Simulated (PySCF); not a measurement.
# Removing the step error of a finite difference

System: C₂H₉AlO₂ (SMILES COC.[OH][AlH2]), singlet, at a GFN2-xTB geometry (such geometries of metal compounds can be far from the true shape). Level: HF/6-31G, polarisability (PySCF). Sums are taken with unrounded values, so a last digit can differ.

Second differences of the energy in a field along z gave a polarisability along z of 41.814 bohr³ at step 0.005 and 41.880 bohr³ at step 0.02 (atomic units).

Question: Extrapolate to zero step.

Answer: The leading error of a symmetric difference goes as h², so A(h) = A0 + c h². Then c = (41.880 - (41.814))/(0.02² - 0.005²) = 178 (atomic units) and A0 = 41.814 - c × 0.005² = 41.809 bohr³. The analytic value from the same program and level is 41.809 bohr³: the smaller step missed it by 0.004, the extrapolation by 0.000.
